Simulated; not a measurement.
Reactions of CH$_{6}$FGaSi (`F[CH2][GaH][SiH3]`).

Program: an electronic-structure code. Geometries: PBE0-D4/def2-TZVP. ΔE: electronic, gas phase. CCSD(T)/CBS is the MP2 limit (def2-TZVPP, def2-QZVPP) plus CCSD(T) − MP2 in def2-TZVPP, frozen cores. This one scheme is used for every species. Elements past krypton have def2 core potentials. For Ga, I outer-core shells are correlated without core-valence functions, which leaves a few kJ/mol of doubt a bond. Scalar relativity is left out up to krypton. Each species was taken in one conformer, which may not be the lowest.

Q: Order these by ΔE at CCSD(T)/CBS, lowest first. (An estimate is asked.)
A. `F[CH2][GaH][SiH3]` + NH₃ → `N[CH2][GaH][SiH3]` + H–F
B. `F[CH2][GaH][SiH3]` + HI → `F[CH2][GaH][I]` + SiH₄
C. `F[CH2][GaH][SiH3]` + H–F → `F[CH2][GaH][F]` + SiH₄
D. `F[CH2][GaH][SiH3]` + HCl → `[SiH3][GaH][Cl]` + fluoromethane
E. `F[CH2][GaH][SiH3]` + `CC=S` → `CC(=S)CF` + `[SiH3][GaH2]`
F. `F[CH2][GaH][SiH3]` + NH₃ → `[NH2][GaH][CH2]F` + SiH₄

A: D (-161.3 kJ/mol), B (-132.6 kJ/mol), C (-80.8 kJ/mol), F (-38.2 kJ/mol), A (-23.2 kJ/mol), E (-8.5 kJ/mol).

Largest T1 diagnostic: 0.016, for `CC=S`.

Wall-clock times of runs on species here (2 to 12 atoms): PBE0-D4/def2-TZVPP single point (15 runs), 0.15 to 3.6 s each; PBE0-D4/def2-TZVP vibrational analysis (13 runs), 1.2 s to 2.3 min each. They ran on 2 to 4 threads of various AMD EPYC and Arm Neoverse processors (where recorded). Some hosts were shared with other jobs. The program was a development build.
